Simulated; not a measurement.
Values are calculated unless marked as measured or tabulated.
Species: Ds I. Configuration: [Rn] 5f14 6d9 7s1 (a chosen configuration; the ground configuration is not known). Code: a radial shooting solver on a logarithmic mesh with Libxc functionals. Model: Dirac Kohn-Sham, AM05, spin-unpolarised, spherical densities, point nucleus; open shells are shared between the two j in proportion to 2j + 1.

Spin-orbit splittings of the eigenvalues, e(l+1/2) - e(l-1/2), with zeta = 2 splitting/(2l+1) and mean radii in bohr:

\begin{tabular}{lrrrrr}
shell & occ. & splitting (eV) & zeta (eV) & <r> j=l-1/2 & <r> j=l+1/2 \\ \hline
2p & 6 & 9821 & 6548 & 0.03249 & 0.04558 \\
3p & 6 & 2366 & 1577 & 0.1020 & 0.1253 \\
3d & 10 & 411.5 & 164.6 & 0.1069 & 0.1133 \\
4p & 6 & 669.1 & 446.1 & 0.2322 & 0.2752 \\
4d & 10 & 109.5 & 43.81 & 0.2668 & 0.2783 \\
4f & 14 & 31.97 & 9.135 & 0.2578 & 0.2632 \\
5p & 6 & 189.2 & 126.1 & 0.4784 & 0.5642 \\
5d & 10 & 26.87 & 10.75 & 0.5998 & 0.6260 \\
5f & 14 & 5.360 & 1.532 & 0.7454 & 0.7642 \\
6p & 6 & 36.88 & 24.59 & 1.050 & 1.299 \\
6d & 9 & 2.427 & 0.9707 & 1.835 & 2.027 \\
\end{tabular}

The run behind this took 0.26 s (wall time) on one thread (processor not recorded).
